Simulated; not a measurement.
A nudged elastic band was laid between two geometries of CH$_{4}$BFOSi (9 atoms, charge 0, multiplicity 1).

The calculation used an electronic-structure code, RKS BHLYP-D4/def2-SVP.

| Property | Result |
| --- | --- |
| movable images | 7 |
| climbing image | yes |
| spring | 5.0 eV/Å² |
| optimiser | quadratic models (default) |
| start path | through a guess of the saddle point |
| force threshold | 0.03 eV/Å |
| iteration limit | 60 |
| end points | relaxed |

Image 0:

```xyz
9
Properties=species:S:1:pos:R:3
F -1.093 -0.708 -1.367
C -0.534 -0.012 -0.342
Si 1.165 -0.688 0.128
B -1.409 1.020 0.344
O -0.577 1.422 -0.599
H 1.678 0.128 1.249
H 2.073 -0.596 -1.035
H 1.017 -2.098 0.548
H -2.232 1.485 1.057
```

Image 8:

```xyz
9
Properties=species:S:1:pos:R:3
F -1.334 -0.600 -1.125
C -0.834 0.089 -0.021
Si 0.978 -0.522 0.220
B -1.789 -0.281 1.199
O -0.923 1.446 -0.209
H 1.523 0.046 1.470
H 1.714 0.020 -0.947
H 1.031 -1.996 0.244
H -0.278 1.752 -0.847
```

(1) Which bonds break or form, and what moves?

(2) What energy profile does the band end with?

(3) What is the geometry of the highest image?

## Answers

(1) Bonds broken: B4–O5, B4–H9. Bonds formed: O5–H9.

(2) The run converged. The highest image is number 4 of 0 to 8, 4.22 eV above the first end and 0.64 eV above the last; the last end lies 3.58 eV above the first. The profile has 3 maxima (images 1, 4, 7) with wells between them (images 3, 5): this band takes more than one step, which may be the mechanism or a detour left from its start path. Neighbouring images differ by up to 4.2 eV, so the band resolves the path poorly. A vibrational analysis at the climbing image gives one clearly imaginary mode, 1361i cm⁻¹: a first-order saddle point. The orbitals stay closed-shell, which can raise the energy where a bond breaks towards radicals; this wasn't checked here.

| image | path coordinate (Å) | energy (eV) | B4–O5 (Å) | B4–H9 (Å) | O5–H9 (Å) |
| --- | --- | --- | --- | --- | --- |
| 0 | 0.00 | 0.00 | 1.32 | 1.18 | 2.34 |
| 1 | 1.30 | 0.07 | 1.32 | 1.18 | 2.34 |
| 2 | 2.61 | 0.05 | 1.32 | 1.18 | 2.34 |
| 3 | 3.91 | 0.00 | 1.32 | 1.18 | 2.33 |
| 4 | 5.22 | 4.22 | 1.74 | 1.37 | 1.17 |
| 5 | 6.52 | 3.58 | 2.49 | 2.68 | 0.96 |
| 6 | 7.83 | 3.65 | 2.38 | 3.25 | 0.96 |
| 7 | 9.13 | 3.66 | 2.37 | 3.23 | 0.96 |
| 8 | 10.44 | 3.58 | 2.39 | 3.26 | 0.96 |

(3) 
```xyz
9
Properties=species:S:1:pos:R:3
F -1.590 -0.953 0.125
C -0.643 0.028 0.048
Si 1.110 -0.673 0.223
B -1.152 1.411 0.560
O -0.843 0.836 -1.056
H 1.177 -1.427 1.490
H 2.042 0.474 0.247
H 1.394 -1.555 -0.928
H -1.407 1.812 -0.726
```

The run took 9 min on 2 threads of Arm Neoverse V1 (shared host), peak memory 0.19 GiB.
